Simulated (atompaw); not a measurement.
# PBE PAW (atompaw) dataset for zirconium (Zr), scalar-relativistic all-electron reference.

```json
{
 "Element": "Zr",
 "Generator": "atompaw 4.2.0.5",
 "Type": "PAW",
 "Functional": "PBE",
 "Relativity": "scalar-relativistic",
 "Frozen core": "[Ar] 3d10",
 "Valence charge": "12",
 "Reference configuration": "4s2 4p6 4d2 5s2 5p0",
 "Partial waves": "4s (bound): rc 1.55 bohr; 5s (bound): rc 1.60 bohr; 4p (bound): rc 1.80 bohr; 5p (bound, empty): rc 2.90 bohr; 4d (bound): rc 2.90 bohr; 4d channel at 1.35 Ry: rc 2.90 bohr",
 "Local potential": "vpsmatchnc scheme with l = 3 at 0 Ry, radius 2.00 bohr",
 "Core correction": "smooth core density matched at 2.60 bohr",
 "Augmentation charge": "sinc compensation charge, radius 2.66 bohr; PAW radius 2.90 bohr; waves and projectors: custom rrkj vanderbiltortho"
}
```

All-electron outer shells of the reference configuration (PBE, scalar-relativistic, ld1.x):

```json
{"shell": "3p", "level (eV)": "-317.66", "outermost node (bohr)": "0.18", "outermost maximum (bohr)": "0.40"}
{"shell": "3d", "level (eV)": "-174.71", "outermost node (bohr)": "–", "outermost maximum (bohr)": "0.35"}
{"shell": "4s", "level (eV)": "-54.50", "outermost node (bohr)": "0.55", "outermost maximum (bohr)": "1.08"}
{"shell": "4p", "level (eV)": "-32.46", "outermost node (bohr)": "0.56", "outermost maximum (bohr)": "1.17"}
{"shell": "5s", "level (eV)": "-4.44", "outermost node (bohr)": "1.47", "outermost maximum (bohr)": "3.15"}
{"shell": "4d", "level (eV)": "-3.60", "outermost node (bohr)": "0.58", "outermost maximum (bohr)": "1.59"}
{"shell": "5p", "level (eV)": "-1.47", "outermost node (bohr)": "1.70", "outermost maximum (bohr)": "4.15"}
```

Q: Estimate the cutoffs (Ry, on a coarse ladder) from which the occupation-weighted sum of valence levels, in a spherical-Bessel basis at the reference potential, stays within 10 and 1 mRy of its value at 400 Ry.

A: 25 Ry and 45 Ry.

Q: Does the potential have ghost states?

A: No extra level below or beside the all-electron valence levels (s, p, d, f tested). The logarithmic derivative shows an extra or strongly shifted pseudo pole above the reference energy (p near 1.50 Ry).

Q: Is the overlap operator S = 1 + Σ q|β⟩⟨β| positive definite (Bessel basis up to 400 Ry)?

A: Yes: its lowest eigenvalue is 0.22 (s channel).

Time and hardware: the atompaw run behind this took 5.8 s (wall time) on one thread (processor not recorded).
